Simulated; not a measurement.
Results of a calculation; reference values are marked as such.
Initial-state core-level shifts of the mendelevium ion Md+ when its valence configuration changes from [Rn] 5f13 7s1. Level of theory: scalar-relativistic Kohn-Sham, PBEsol, spin-polarised, spherical densities, finite nucleus; open shells are filled with parallel spins first (spin-orbit coupling, left out, can overturn this in heavy ions); Fermi nuclear charge, rms radius 5.89 fm (estimated from 0.836 A^(1/3) + 0.57 fm) (a radial shooting solver on a logarithmic mesh with Libxc functionals). Shifts are changes of the shell-averaged eigenvalues in eV (positive: less bound); the change of the density at the nucleus, which sets a Mossbauer isomer shift, is in e/bohr^3, on a base of 1.494e+07.

valence                1s       2p       5s       5p  density at nucleus
5f12 6d1 7s1       -5.569   -5.793   -6.002   -5.894                +222
5f13.5 7s0.5       +3.087   +3.206   +3.316   +3.281                -267
5f12 7s1 7p1       -8.590   -8.857   -9.050   -8.951                +249
5f12 7s2           -6.915   -7.195   -7.388   -7.288                +651
5f11 6d2 7s1      -11.250  -11.732  -12.126  -11.869                +464
5f12.5 7s1.5       -3.372   -3.505   -3.606   -3.561                +305
5f11.5 6d0.5 7s2   -9.871  -10.279  -10.563  -10.393                +791
5f13 6d1           +0.779   +0.826   +0.826   +0.834                -356
5f12.5 6d1 7s0.5   -2.286   -2.368   -2.477   -2.423                 -88

Timing: 10 timed runs behind this took 0.55 to 0.58 s of wall time each (median 0.56 s), on one thread (processor not recorded).
